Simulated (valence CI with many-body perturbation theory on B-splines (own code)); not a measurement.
E1 transitions of Es86+

Computed by relativistic CI+MBPT: three valence electrons over a frozen Dirac-Fock core [Ne], a basis of 11 s, 11 p, 9 d, 7 f, 5 g, 2 h, 1 i functions for each j, with the one-electron correlation potential Σ1 (screened to all orders), the two-electron term Σ2, the three-electron term Σ3, Breit, model QED; selected single and double excitations, second order for the rest (own B-spline code, finite nucleus).

No measured spectrum was set against this ion. As an estimate, large intervals hold to a few tenths of a per cent, small ones and those within an open d or f shell to about a per cent.

Lines 101 to 150 of 274 in falling wavelength, among levels below 4450.2 eV, chosen from the strongest by gf and those to the six lowest levels. Wavelengths and rates use the calculated energies. Electric multipoles are in the length gauge, E1 and E2 with the static RPA response of the core. Weak lines are less certain than strong ones. Lines between different terms over intervals too small for the method are left out, as are lines whose strength nearly cancels. The highest levels of a list are the least certain.

Levels are named by their leading jj configuration (3d3/2^4 stands for four electrons in 3d with j = 3/2), which in mixed levels can hold well under half, so a name can repeat and another be missing. Letters in brackets count levels of one name in rising energy.

| λ vac (Å) | Upper | Lower | A (s⁻¹) | S (a.u.) with core polarisation | S without |
| --- | --- | --- | --- | --- | --- |
| 14.36 | (3p1/2^2 3d3/2) J=3/2 | (3s^2 3p3/2) J=3/2 | 2.43e+08 | 1.42e-06 | 1.44e-06 |
| 9.815 | (3s^2 3p3/2) J=3/2 | (3s 3p1/2^2) J=1/2 | 1.60e+10 | 2.99e-05 | 3.02e-05 |
| 7.012 | (3s 3p1/2 3p3/2) J=3/2 [a] | (3s^2 3p1/2) J=1/2 | 2.68e+11 | 1.82e-04 | 1.84e-04 |
| 7.007 | (3s 3p3/2 3d3/2) J=5/2 [b] | (3s^2 3d3/2) J=3/2 | 2.31e+12 | 2.35e-03 | 2.38e-03 |
| 7.003 | (3p1/2 3p3/2 3d3/2) J=3/2 [a] | (3s 3p1/2 3d3/2) J=1/2 | 1.77e+12 | 1.20e-03 | 1.21e-03 |
| 6.983 | (3s 3p3/2 3d5/2) J=5/2 [a] | (3s^2 3d5/2) J=5/2 | 5.77e+12 | 5.81e-03 | 5.88e-03 |
| 6.981 | (3p1/2 3p3/2 3d5/2) J=7/2 [a] | (3s 3p1/2 3d5/2) J=5/2 [b] | 1.80e+12 | 2.42e-03 | 2.45e-03 |
| 6.951 | (3s 3p3/2^2) J=5/2 | (3s^2 3p3/2) J=3/2 | 1.12e+13 | 1.12e-02 | 1.13e-02 |
| 6.946 | (3p1/2 3p3/2^2) J=3/2 | (3s 3p1/2 3p3/2) J=1/2 | 1.55e+13 | 1.02e-02 | 1.04e-02 |
| 6.941 | (3s 3p3/2 3d5/2) J=7/2 [a] | (3s^2 3d5/2) J=5/2 | 9.40e+11 | 1.24e-03 | 1.26e-03 |
| 6.934 | (3p1/2 3p3/2 3d5/2) J=3/2 [a] | (3s 3p1/2 3d5/2) J=3/2 | 1.23e+13 | 8.12e-03 | 8.21e-03 |
| 6.930 | (3s 3d3/2^2) J=3/2 | (3s 3p1/2 3d3/2) J=3/2 [b] | 1.56e+12 | 1.03e-03 | 1.04e-03 |
| 6.923 | (3p1/2 3p3/2 3d5/2) J=7/2 [a] | (3s 3p1/2 3d5/2) J=7/2 | 2.54e+12 | 3.32e-03 | 3.36e-03 |
| 6.920 | (3s 3p3/2 3d3/2) J=5/2 [a] | (3s 3p1/2 3p3/2) J=3/2 [b] | 7.24e+12 | 7.10e-03 | 7.18e-03 |
| 6.913 | (3s 3p1/2 3d3/2) J=3/2 [a] | (3s 3p1/2^2) J=1/2 | 1.14e+11 | 7.45e-05 | 7.50e-05 |
| 6.912 | (3s 3p3/2 3d5/2) J=3/2 [a] | (3s^2 3d5/2) J=5/2 | 3.83e+12 | 2.50e-03 | 2.53e-03 |
| 6.912 | (3p1/2 3p3/2 3d3/2) J=5/2 [b] | (3s 3p1/2 3d3/2) J=3/2 [b] | 1.67e+13 | 1.63e-02 | 1.65e-02 |
| 6.906 | (3p1/2 3p3/2 3d5/2) J=5/2 [a] | (3s 3p1/2 3d5/2) J=5/2 [b] | 8.47e+12 | 8.26e-03 | 8.35e-03 |
| 6.899 | (3p1/2 3p3/2 3d5/2) J=9/2 | (3s 3p1/2 3d5/2) J=7/2 | 9.79e+12 | 1.59e-02 | 1.60e-02 |
| 6.893 | (3p1/2 3p3/2 3d3/2) J=5/2 [a] | (3s 3p1/2 3d3/2) J=5/2 | 4.56e+12 | 4.43e-03 | 4.47e-03 |
| 6.877 | (3p1/2 3d3/2^2) J=5/2 | (3p1/2^2 3d3/2) J=3/2 | 7.91e+12 | 7.62e-03 | 7.71e-03 |
| 6.860 | (3p1/2 3p3/2^2) J=3/2 | (3s 3p1/2 3p3/2) J=3/2 [b] | 3.64e+12 | 2.32e-03 | 2.35e-03 |
| 6.853 | (3s 3p3/2 3d3/2) J=3/2 [b] | (3s^2 3d3/2) J=3/2 | 1.33e+13 | 8.45e-03 | 8.54e-03 |
| 6.849 | (3p1/2 3p3/2 3d5/2) J=5/2 [a] | (3s 3p1/2 3d5/2) J=7/2 | 2.49e+12 | 2.37e-03 | 2.40e-03 |
| 6.843 | (3p1/2 3p3/2 3d5/2) J=5/2 [b] | (3s 3p1/2 3d5/2) J=3/2 | 6.30e+12 | 5.98e-03 | 6.05e-03 |
| 6.840 | (3p1/2 3p3/2 3d3/2) J=3/2 [a] | (3s 3p1/2 3d3/2) J=5/2 | 8.14e+12 | 5.14e-03 | 5.20e-03 |
| 6.836 | (3s 3p3/2 3d3/2) J=5/2 [a] | (3s 3p1/2 3p3/2) J=5/2 | 1.28e+12 | 1.21e-03 | 1.22e-03 |
| 6.834 | (3p1/2 3p3/2 3d5/2) J=7/2 [a] | (3s 3p1/2 3d5/2) J=5/2 [a] | 2.06e+13 | 2.59e-02 | 2.62e-02 |
| 6.827 | (3p1/2 3p3/2 3d5/2) J=5/2 [b] | (3s 3p1/2 3d5/2) J=5/2 [b] | 3.35e+12 | 3.16e-03 | 3.20e-03 |
| 6.824 | (3s 3p3/2 3d5/2) J=7/2 [b] | (3s^2 3d5/2) J=5/2 | 4.20e+13 | 5.27e-02 | 5.33e-02 |
| 6.822 | (3p1/2 3p3/2 3d3/2) J=1/2 [a] | (3p1/2^2 3p3/2) J=3/2 | 4.07e+12 | 1.27e-03 | 1.29e-03 |
| 6.822 | (3s 3p1/2 3p3/2) J=3/2 [b] | (3s^2 3p1/2) J=1/2 | 5.87e+12 | 3.68e-03 | 3.71e-03 |
| 6.812 | (3p1/2 3p3/2 3d3/2) J=1/2 [b] | (3s 3p1/2 3d3/2) J=1/2 | 6.81e+12 | 2.12e-03 | 2.15e-03 |
| 6.801 | (3s 3p3/2 3d3/2) J=1/2 [a] | (3s 3p1/2 3p3/2) J=3/2 [b] | 9.62e+11 | 2.99e-04 | 3.02e-04 |
| 6.798 | (3p1/2^2 3p3/2) J=3/2 | (3s 3p1/2^2) J=1/2 | 3.57e+12 | 2.21e-03 | 2.24e-03 |
| 6.798 | (3p1/2 3p3/2 3d5/2) J=1/2 | (3s 3p1/2 3d5/2) J=3/2 | 5.27e+12 | 1.63e-03 | 1.65e-03 |
| 6.795 | (3s 3p3/2 3d3/2) J=5/2 [c] | (3s^2 3d3/2) J=3/2 | 7.72e+13 | 7.17e-02 | 7.25e-02 |
| 6.794 | (3p1/2 3p3/2 3d3/2) J=7/2 | (3s 3p1/2 3d3/2) J=5/2 | 3.12e+13 | 3.86e-02 | 3.90e-02 |
| 6.790 | (3s 3p3/2 3d3/2) J=3/2 [a] | (3s 3p1/2 3p3/2) J=3/2 [b] | 3.05e+12 | 1.88e-03 | 1.91e-03 |
| 6.790 | (3s 3d3/2 3d5/2) J=5/2 [a] | (3s 3p1/2 3d5/2) J=3/2 | 1.47e+12 | 1.36e-03 | 1.38e-03 |
| 6.780 | (3p1/2 3p3/2 3d3/2) J=5/2 [a] | (3s 3p1/2 3d3/2) J=3/2 [a] | 1.13e+13 | 1.05e-02 | 1.06e-02 |
| 6.779 | (3p1/2 3p3/2^2) J=3/2 | (3s 3p1/2 3p3/2) J=5/2 | 7.69e+12 | 4.73e-03 | 4.79e-03 |
| 6.774 | (3p1/2 3p3/2 3d5/2) J=3/2 [a] | (3s 3p1/2 3d5/2) J=5/2 [a] | 5.78e+12 | 3.55e-03 | 3.59e-03 |
| 6.772 | (3p1/2 3p3/2 3d5/2) J=5/2 [b] | (3s 3p1/2 3d5/2) J=7/2 | 5.52e+12 | 5.08e-03 | 5.14e-03 |
| 6.757 | (3p1/2 3p3/2^2) J=1/2 | (3s 3p1/2 3p3/2) J=3/2 [b] | 3.46e+13 | 1.05e-02 | 1.06e-02 |
| 6.752 | (3p1/2 3p3/2 3d5/2) J=3/2 [b] | (3s 3p1/2 3d5/2) J=5/2 [b] | 1.44e+13 | 8.75e-03 | 8.84e-03 |
| 6.748 | (3s 3p3/2 3d3/2) J=1/2 [b] | (3s^2 3d3/2) J=3/2 | 5.75e+13 | 1.74e-02 | 1.76e-02 |
| 6.741 | (3s 3p3/2^2) J=1/2 | (3s^2 3p3/2) J=3/2 | 3.42e+13 | 1.03e-02 | 1.05e-02 |
| 6.739 | (3s 3p1/2 3p3/2) J=1/2 | (3s^2 3p1/2) J=1/2 | 4.68e+13 | 1.41e-02 | 1.43e-02 |
| 6.737 | (3s 3d3/2 3d5/2) J=7/2 [a] | (3s 3p1/2 3d5/2) J=5/2 [b] | 1.04e+12 | 1.25e-03 | 1.26e-03 |

Run time: the run behind this took 95 s on one thread of AMD EPYC 7B13 (Zen 3). The host was shared with other jobs.
